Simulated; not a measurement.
Reactions of BFH$_{2}$S (`FBS`).

Program: an electronic-structure code. Geometries: PBE0-D4/def2-TZVP. ΔE: electronic, gas phase. CCSD(T)/CBS adds triple-zeta CCSD(T) − MP2 to the extrapolated MP2 energy (def2 sets, frozen cores). Small cases extrapolate CCSD(T) itself. Open shells (•) are unrestricted, without spin–orbit coupling. Spin–orbit coupling would lower the free atoms: a little for B, F, S. One conformer a species, not always the lowest.

Problem. Order these by ΔE at CCSD(T)/CBS, lowest first. (Best estimate.)
A. `FBS` + CH₃OH → `COBS` + H–F
B. `FBS` + `O[SiH2]F` → `F[SiH2]OBS` + H–F
C. `FBS` + dimethylamine → `CN(C)BF` + H₂S
D. `FBS` → B• + F• + 2 H• + S•
E. `FBS` + HCl → `SBCl` + H–F
F. `FBS` + trimethylsilanol → `C[Si](C)(C)OBF` + H₂S
G. `FBS` + `[SiH3]`• → `F[B]S`• + SiH₄
H. `FBS` → `F[B]S`• + H•

Solution. F (-79.3 kJ/mol), C (-70.0 kJ/mol), A (-2.6 kJ/mol), B (+8.7 kJ/mol), E (+41.7 kJ/mol), G (+55.3 kJ/mol), H (+460.0 kJ/mol), D (+1808.4 kJ/mol).

Largest T1 diagnostic: 0.017, for `F[B]S`•.

Extrapolated directly: `FBS` → B• + F• + 2 H• + S•; `FBS` + HCl → `SBCl` + H–F; `FBS` + `[SiH3]`• → `F[B]S`• + SiH₄; `FBS` → `F[B]S`• + H•.

Wall times of runs on species here: PBE0-D4/def2-TZVP vibrational analysis (14 runs), 1.2 s to 2 min each. They ran on 2 to 4 threads of AMD EPYC 7R13 or Intel Xeon 6975P-C (where recorded), plus one NVIDIA H100 GPU for one of the runs. Some shared hosts and GPUs; development build.
